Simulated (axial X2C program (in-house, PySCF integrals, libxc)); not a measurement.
# Worked dissociation energy of LiMt: PBE0, spin-free

Computed with an in-house all-electron X2C program for linear molecules (integrals from PySCF). Spin-free means the one-electron spin-free X2C Hamiltonian. Basis: Mt dyall-v2z [12s14p11d8f], Li dyall-v2z [6s6p] (cores contracted in-house); Gaussian nuclei, density fitting, unrestricted open shells. Masses: Mt 278 u (mass number), Li 7.016 u.

Molecular state: M_S = 1, Λ = 0 (beyond evenly filled blocks: δ+α, δ-α).

* E(Mt) (2M_S = 3, M_L = 2): -43687.172409 hartree
* E(Li) (2M_S = 1, M_L = 0): -7.467745 hartree
* E(LiMt) at Re: -43694.701981 hartree
* ωe: 522.7 cm⁻¹
* ωexe: 2.86 cm⁻¹

**Question.** Work out De and D0.

**Answer.** De = -43687.172409 + (-7.467745) − (-43694.701981) = 0.06183 hartree = 1.682 eV. The zero-point energy is ωe/2 − ωexe/4 = 261 cm⁻¹ = 0.032 eV, so D0 = 1.650 eV.

The state is one determinant whose occupation by symmetry is held fixed; it was picked as the lowest of a PBE0 search that is not exhaustive. Dissociation energies refer to the lowest single-determinant-based atoms at the same level and basis. Other states lie close and PBE0, whose exact exchange favours high spin, may order them wrongly; the determinant shown need not be the ground state. The nearest other spin-free determinant of the search, M_S = 1, Λ = 2, lies 0.10 eV up at the distance of the search. Without a current term, density functionals place determinants with orbital angular momentum somewhat too high. With spin–orbit coupling the lowest determinant has another configuration, so this spin-free state is a model.

Each atomic determinant is the lowest at this level and need not be a pure term. Totals compare only within one Hamiltonian and basis.

Run time: the run behind this (2 atoms in its input) needed 9.8 s of wall time on one thread (processor not recorded).
